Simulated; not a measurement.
Input (HF/def2-QZVPPD):
A basis named .json is the Basis Set Exchange file of that set.

Input:
```yaml
crystal:
  periodic: [false, false, false]
  atoms:
    - {symbol: Zr, position_ang: [0.03250275, -0.07029494, -0.15570590]}
    - {symbol: O, position_ang: [-1.36755134, -1.07308822, 0.15021540]}
    - {symbol: F, position_ang: [-0.45315438, 1.79110751, -0.44991661]}
    - {symbol: F, position_ang: [1.52429891, -0.52482938, 1.00841802]}
basis:
  gaussian:
    orbitals: def2-QZVPPD.json
hamiltonian:
  xc: hf
magnetization: {spin_polarized: true, initial_magnetization: 2}
```

End of the output:

```
integrals: 0.18 GiB planned
1329 factors; their error is unknown
mean field: 1.51 GiB planned
mean field evaluation 1: about -8715.4061 eV, gradient 3.8e1 eV
mean field evaluation 2: about -8718.2765 eV, gradient 3.3e1 eV
mean field evaluation 4: about -8721.7908 eV, gradient 1.8e0 eV
mean field evaluation 8: about -8721.8922 eV, gradient 2.2e-1 eV
mean field evaluation 16: about -8721.9703 eV, gradient 4.2e-2 eV
mean field evaluation 32: about -8721.9817 eV, gradient 1.1e0 eV
mean field evaluation 64: about -8722.0104 eV, gradient 1.2e-1 eV
mean field evaluation 96: about -8721.9283 eV, gradient 3.0e-1 eV
mean field evaluation 128: about -8721.9314 eV, gradient 6.2e-2 eV
mean field evaluation 160: about -8720.6513 eV, gradient 1.8e-1 eV
mean field evaluation 192: about -8720.3919 eV, gradient 1.4e0 eV
mean field evaluation 224: about -8721.8924 eV, gradient 2.1e-1 eV
mean field -8722.03455314 eV, -320.5288578204 hartree, gradient 6.2e-6 eV, S^2 2.007563; 4 other end points of the search recorded, 0 dependent functions left out
reference -8722.03455314 eV, -320.5288578204 hartree; 20, 18 occupied and 259, 261 virtual orbitals, 1329 factors
Total energy: -8722.03455314 eV, -320.5288578204 hartree
```

This state (charge 0, triplet) is run at the relaxed geometry of the species with charge 0 and multiplicity 1, and is a spin state other than that species' own.
